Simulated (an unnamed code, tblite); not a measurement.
Forces on Cu(CNMe)(OMe) (C₃H₆CuNO) at its r2SCAN-D4/def2-SVP geometry. Total charge 0; singlet.

The xTB rows come from tblite. Another isomer (singlet) lies 0.50 eV lower at PBE0-D4/def2-TZVP; other spin states weren't run for this one.

GFN1-xTB (tblite), largest force 2.37 eV/Å:

```xyz
12
positions Å, forces eV/Å
C    -0.156   -0.340    0.982   -1.195   -0.954    1.816
C    -1.517   -1.387    2.912   -0.301   -0.234    0.422
C     1.362    1.360   -3.009    0.169    0.424   -1.247
Cu    0.733    0.370   -0.373    0.884    0.520   -0.715
N    -0.779   -0.817    1.860    0.494    0.374   -0.672
O     1.658    1.079   -1.692   -0.551   -0.248    0.208
H    -0.844   -1.676    3.735   -0.105    0.096   -0.238
H    -2.050   -2.285    2.560    0.156    0.229    0.019
H    -2.255   -0.665    3.295    0.205   -0.127   -0.145
H     1.053    0.468   -3.602    0.099    0.184    0.265
H     2.248    1.782   -3.533   -0.077   -0.060    0.129
H     0.547    2.111   -3.135    0.221   -0.205    0.158
```

GFN2-xTB (tblite), largest force 1.06 eV/Å:

```
C -0.669 -0.441 0.700
C 0.116 0.079 -0.136
C -0.063 0.148 -0.587
Cu 0.417 0.229 -0.279
N 0.213 0.151 -0.257
O -0.511 -0.215 0.120
H -0.107 0.123 -0.299
H 0.203 0.281 -0.007
H 0.256 -0.131 -0.194
H 0.081 0.145 0.340
H -0.130 -0.141 0.360
H 0.195 -0.227 0.240
```

PBE-D4/def2-TZVP (unnamed code), largest force 0.85 eV/Å:

```
C -0.127 -0.115 0.237
C -0.130 -0.094 0.165
C -0.218 0.159 -0.802
Cu -0.108 -0.050 0.046
N 0.151 0.109 -0.194
O 0.313 0.015 0.320
H -0.017 0.019 -0.047
H 0.028 0.040 0.004
H 0.037 -0.022 -0.026
H 0.025 0.051 0.105
H -0.017 -0.038 0.119
H 0.064 -0.075 0.072
```

Wall-clock times with 12 atoms in the input: PBE-D4/def2-TZVP single point in the unnamed code, 2.1 s on 4 threads, on AMD EPYC 9R14. The times give a sense of scale. The hosts were shared, so the times are rough. The unnamed code was a development build.
